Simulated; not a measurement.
Values are calculated unless marked as measured or tabulated.
Ta, configuration [Kr] 4d10 4f14 5s2 5p5.75 5d3 6s2 6p0.25 (fractional occupations, a model configuration).

Level of theory: scalar-relativistic Kohn-Sham, exchange-only B88, spin-polarised, spherical densities, point nucleus; open shells are filled with parallel spins first (spin-orbit coupling, left out, can overturn this in heavy ions) (a radial shooting solver on a logarithmic mesh with Libxc functionals).

Energy parts (hartree):
total: -15601.2963
kinetic: 17148.9791
electron-nucleus: -38536.7785
Hartree: 6098.5574
exchange: -312.0543

Orbitals (lengths in bohr, moments of r in powers of bohr; <r^-3> diverges for s and p1/2; r(90%) holds 90 % of the orbital's charge):
orbital  occ.  eigenvalue (hartree)  <r^-3>  r(90%)   <1/r>      <r^2>
1s up       1             -2476.161       -  0.0339   85.47  0.0004785
1s down     1             -2476.160       -  0.0339   85.47  0.0004785
2s up       1             -425.4435       -   0.122   19.97   0.007372
2s down     1             -425.4392       -   0.122   19.97   0.007372
2p up       3             -372.8168   18750   0.115   18.15   0.006083
2p down     3             -372.8130   18750   0.115   18.15   0.006083
3s up       1             -97.46183       -   0.300   7.390    0.04794
3s down     1             -97.46081       -   0.300   7.390    0.04794
3p up       3             -81.81315    4160   0.306   6.836    0.04865
3p down     3             -81.81188    4160   0.306   6.836    0.04865
3d up       5             -63.56133   537.6   0.288   6.464    0.04038
3d down     5             -63.55861   537.5   0.288   6.464    0.04038
4s up       1             -19.87373       -   0.659   3.136     0.2376
4s down     1             -19.86992       -   0.659   3.136     0.2376
4p up       3             -14.74122   960.4   0.709   2.851     0.2707
4p down     3             -14.73749   960.3   0.709   2.851     0.2706
4d up       5              -8.17551   105.7   0.785   2.532     0.3175
4d down     5              -8.17063   105.7   0.785   2.532     0.3172
5s up       1              -2.71689       -    1.59   1.210      1.365
5s down     1              -2.66294       -    1.57   1.220      1.347
5p up       3              -1.48603   131.6    1.90   1.011      1.908
5p down  2.75              -1.41435   135.5    1.88   1.022      1.874
4f up       7              -0.92331   17.21    1.08   1.998     0.5259
4f down     7              -0.90991   17.37    1.06   2.008     0.5130
6s up       1              -0.21563       -    4.73  0.3975      11.62
5d up       3              -0.16570   5.750    3.47  0.6125      5.672
6s down     1              -0.15318       -    5.23  0.3662      13.83
5d down     0              -0.07967   5.424    3.93  0.5868      6.994
6p up    0.25              -0.05384   7.332    7.62  0.2626      28.15

The highest occupied level is 6p up at -1.465 eV. The configuration is held as typed, so some empty levels lie below it. The density falls to 0.001 e/bohr^3 at r = 4.96 bohr. Summed over all electrons, <r^2> = 76.48 bohr^2, which gives a Langevin (diamagnetic) susceptibility term of -60.6 x 10^-6 cm^3/mol. Spin moment in Bohr magnetons: 3.5.

Run on one thread of a shared host, so times are rough (Arm Neoverse V2): 0.33 s of CPU time, 0.33 s wall, 16 iterations on 2728 mesh points.
